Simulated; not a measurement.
Species: Pu40+. Configuration: [Kr] 4d10 4f8.

Method: scalar-relativistic Kohn-Sham, exchange-only LDA, spin-polarised, spherical densities, point nucleus; open shells are filled with parallel spins first (spin-orbit coupling, left out, can overturn this in heavy ions); computed with a radial shooting solver on a logarithmic mesh with Libxc functionals.

Energy parts (eV):
part                   energy
total              -779324.93
kinetic             930815.18
electron-nucleus  -1898870.97
Hartree             199800.53
exchange            -11069.67

Orbitals (lengths in bohr, moments of r in powers of bohr):
orbital,occ.,eigenvalue (eV),<r^2>
1s down,1,-123873.7,0.0002458
1s up,1,-123873.7,0.0002458
2s up,1,-24602.72,0.003662
2s down,1,-24602.14,0.003662
2p up,3,-20543.68,0.003316
2p down,3,-20543.15,0.003316
3s up,1,-7382.151,0.02334
3s down,1,-7372.635,0.02331
3p up,3,-6259.788,0.02520
3p down,3,-6249.725,0.02515
3d up,5,-5327.500,0.02096
3d down,5,-5319.500,0.02090
4s up,1,-2930.725,0.1013
4s down,1,-2917.297,0.1016
4p up,3,-2547.392,0.1160
4p down,3,-2534.902,0.1164
4d up,5,-2185.405,0.1206
4d down,5,-2173.068,0.1211
4f up,7,-1826.276,0.1066
4f down,1,-1812.060,0.1073

The highest occupied level is 4f down at -1812.1 eV. Summed over all electrons, <r^2> = 3.397 bohr^2, which gives a Langevin (diamagnetic) susceptibility term of -2.69 x 10^-6 cm^3/mol.

Timing: the calculation behind this took 0.21 s on one thread (processor not recorded).
